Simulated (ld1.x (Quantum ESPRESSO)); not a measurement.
# Building the TM potential for astatine (At) (PBE, scalar-relativistic).

ld1.x (Quantum ESPRESSO) 7.5 input, shortened:

```
&input
   title='At', zed=85., rel=1, dft='PBE', iswitch=3,
   config='[Xe] 4f14 5d10 6s2 6p4'
 /
 &inputp
   pseudotype=2, tm=.true., lloc=-2, rcloc=1.60,
   nlcc=.false.
 /
3
6S  1  0   2.00   0.00  2.06  2.06  0.0
6P  2  1   4.00   0.00  2.10  2.10  0.0
5D  3  2  10.00   0.00  1.40  1.40  0.0
 &test
   configts(1)='5d10 6s2 6p4'
 /
```

All-electron outer shells of the reference configuration (PBE, scalar-relativistic, ld1.x):

| shell | level (eV) | outermost node (bohr) | outermost maximum (bohr) |
| --- | --- | --- | --- |
| 5p | -125.83 | 0.46 | 0.82 |
| 5d | -48.58 | 0.49 | 0.97 |
| 6s | -27.87 | 0.93 | 1.70 |
| 6p | -14.47 | 1.07 | 2.13 |

Calculated quality:

```
Cutoffs needed           : 70 Ry and 110 Ry (the cutoffs (Ry, on a coarse ladder) from which the occupation-weighted sum of valence levels, in a spherical-Bessel basis at the reference potential, stays within 10 and 1 mRy of its value at 400 Ry)
Ghost test               : no extra level below or beside the all-electron valence levels (s, p, d, f tested) (spherical-Bessel basis up to 400 Ry, 20 bohr box)
Largest excitation error : -55 meV (all-electron minus pseudo) for 5d9 6s2 6p5, out of 7 test configurations
```

Generation and tests took about 1.5 s on one core of a shared server CPU.
